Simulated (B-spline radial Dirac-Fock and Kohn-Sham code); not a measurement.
**Auger decay of the 1s hole in At⁷⁺**

System: At⁷⁺ in the configuration [Xe] 4f14 5d10, inside a Watson sphere of charge -7 and radius 3 Å (a model of the Madelung potential; inside it an electron's potential energy is raised by 33.6 eV).

The computed values come from a B-spline atomic structure program: independent-particle radiative and Coulomb Auger rates from relativistic LDA hole-state orbitals, with Dirac-Fock energies. Kinetic energies are configuration averages from the vacuum level; the two-hole energies are estimated from single-hole states. The rates lack the Breit term, which in heavy atoms raises K-L1L1 and K-L1L2.

```
transition  kinetic energy (eV)  width (meV)  share (%)
    K-L1L1              60402.3          164        9.0
    K-L1L2              61119.2          248       13.6
    K-L2L2              61743.1         20.2        1.1
    K-L1L3              63716.1          169        9.3
    K-L2L3              64369.5          381       20.9
    K-L3L3              66961.8          135        7.4
    K-L1M1              73740.6         66.4        3.6
    K-L1M2              74043.9         56.8        3.1
    K-L2M1              74441.1         40.4        2.2
    K-L1M3              74641.8         40.2        2.2
    K-L2M3              75346.1         76.2        4.2
    K-L3M1              77015.1         26.8        1.5
    K-L1N1              77071.8         17.1        0.9
    K-L1N2              77209.3         14.5        0.8
    K-L3M2              77322.3         67.6        3.7
    K-L1N3              77361.1         10.1        0.6
    K-L2N1              77780.3         9.85        0.5
    K-L3M3              77924.1         54.8        3.0
    K-L2N3              78070.4         18.5        1.0
    K-L3M4              78418.3         13.0        0.7
    K-L3N2              80489.5         16.3        0.9
    K-L3N3              80642.1         13.4        0.7
    K-M1M2              87260.6         9.41        0.5
    K-M2M3              88157.6         13.8        0.8
```

The listed channels hold 92 % of the non-radiative rate. Summed by principal shells, of 1.82 eV in all: KLL 61.3 %, KLM 26.3 %, KLN 6.6 %, KMM 2.7 %, KLO 1.4 %, KMN 1.3 %.
